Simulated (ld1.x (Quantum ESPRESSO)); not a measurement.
# PBE TM semilocal dataset for Mg (Z = 12), scalar-relativistic all-electron reference.

ld1.x (Quantum ESPRESSO) 7.5 input, shortened:

```
&input
   title='Mg', zed=12., rel=1, dft='PBE', iswitch=3,
   config='[Ne] 3s2 3p0'
 /
 &inputp
   pseudotype=1, tm=.true., lloc=1,
   nlcc=.false.
 /
2
2S  1  0   2.00   0.00  0.55  0.55  0.0
2P  2  1   6.00   0.00  0.80  0.80  0.0
 &test
   configts(1)='2s2 2p6 3s2 3p0'
 /
```

Occupied shells without a wave of their own: 3s. They enter only through the test configuration that unscreens the potential.

All-electron outer shells of the reference configuration (PBE, scalar-relativistic, ld1.x):

```tsv
shell	level (eV)	outermost node (bohr)	outermost maximum (bohr)
1s	-1259.65	–	0.09
2s	-79.85	0.18	0.54
2p	-46.61	–	0.48
3s	-4.70	0.90	2.56
3p	-1.33	0.96	3.46
```

Estimate the cutoffs (Ry, on a coarse ladder) from which the occupation-weighted sum of valence levels, in a spherical-Bessel basis at the reference potential, stays within 10 and 1 mRy of its value at 400 Ry.

over 300 Ry and over 300 Ry.

Tests: 2s2 2p6 3s1 3p0; 2s2 2p6 3s0 3p0; 2s2 2p6 3s1.5 3p0; 2s2 2p5 3s2 3p0; 2s2 2p6 3s0 3p1; 2s2 2p6 3s0 3p2; 2s1 2p6 3s2 3p0. Which has the largest error in its energy relative to the reference configuration, and how large is it?

2s2 2p6 3s0 3p2, with -43 meV (all-electron minus pseudo) on +7.18 eV.

The run behind this took 1.2 s (wall time) on one thread (processor not recorded).
